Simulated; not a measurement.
The seaborgium ion Sg3+, 103 electrons, occupied as [Rn] 5f14 7s2 6d(up 1, down 0) (not the ground configuration).

Calculated with a radial shooting solver on a logarithmic mesh with Libxc functionals: scalar-relativistic Kohn-Sham, r2SCAN, spin-polarised, spherical densities, finite nucleus; meta-GGA in the generalised Kohn-Sham scheme; Fermi nuclear charge, rms radius 5.97 fm (estimated from 0.836 A^(1/3) + 0.57 fm).

Energy parts (Ry):
| part | energy |
|---|---|
| total | -80915.1568 |
| kinetic | 102520.3129 |
| electron-nucleus | -211312.9596 |
| Hartree | 29103.3783 |
| exchange-correlation | -1225.8886 |

Orbitals (lengths in bohr, moments of r in powers of bohr; r(90%) holds 90 % of the orbital's charge):
orbital  occ.  eigenvalue (Ry)  r(90%)      <r>      <r^2>
1s up       1        -12193.65  0.0205  0.01087  0.0001702
1s down     1        -12193.65  0.0205  0.01087  0.0001702
2s up       1        -2422.037  0.0718  0.04557   0.002492
2s down     1        -2422.033  0.0718  0.04557   0.002492
2p up       3        -1888.103  0.0734  0.04465   0.002455
2p down     3        -1888.101  0.0734  0.04465   0.002455
3s up       1        -641.6065   0.174   0.1183    0.01607
3s down     1        -641.6065   0.174   0.1183    0.01607
3p up       3        -497.4893   0.189   0.1262    0.01853
3p down     3        -497.4892   0.189   0.1262    0.01853
3d up       5        -399.1544   0.179   0.1160    0.01570
3d down     5        -399.1528   0.179   0.1160    0.01570
4s up       1        -179.4340   0.361   0.2529    0.07220
4s down     1        -179.4322   0.361   0.2529    0.07220
4p up       3        -132.5735   0.402   0.2792    0.08851
4p down     3        -132.5723   0.402   0.2792    0.08851
4d up       5        -94.92173   0.425   0.2884    0.09557
4d down     5        -94.91995   0.425   0.2884    0.09557
4f up       7        -58.42037   0.421   0.2763    0.08823
4f down     7        -58.41856   0.421   0.2762    0.08823
5s up       1        -45.39980   0.714   0.5077     0.2880
5s down     1        -45.39386   0.714   0.5077     0.2881
5p up       3        -30.20250   0.822   0.5804     0.3778
5p down     3        -30.19802   0.822   0.5804     0.3779
5d up       5        -16.88028   0.957   0.6621     0.4971
5d down     5        -16.87691   0.957   0.6620     0.4970
5f up       7         -4.62872    1.32   0.8569     0.8681
5f down     7         -4.61726    1.32   0.8543     0.8617
6s up       1         -9.17740    1.53    1.081      1.303
6s down     1         -9.15422    1.52    1.078      1.295
6p up       3         -5.39640    1.93    1.348      2.036
6p down     3         -5.34118    1.92    1.342      2.018
6d up       1         -2.37993    2.82    1.911      4.148
6d down     0         -2.30328    2.85    1.919      4.193
7s up       1         -2.36636    3.51    2.488      6.869
7s down     1         -2.31547    3.56    2.523      7.056

The highest occupied level is 7s down at -31.504 eV. The electron density at the nucleus is 2.34e+07 e/bohr^3 (large components only). Summed over all electrons, <r^2> = 55.94 bohr^2, which gives a Langevin (diamagnetic) susceptibility term of -44.3 x 10^-6 cm^3/mol.

The calculation behind this needed 0.32 s of wall time on one thread (processor not recorded).
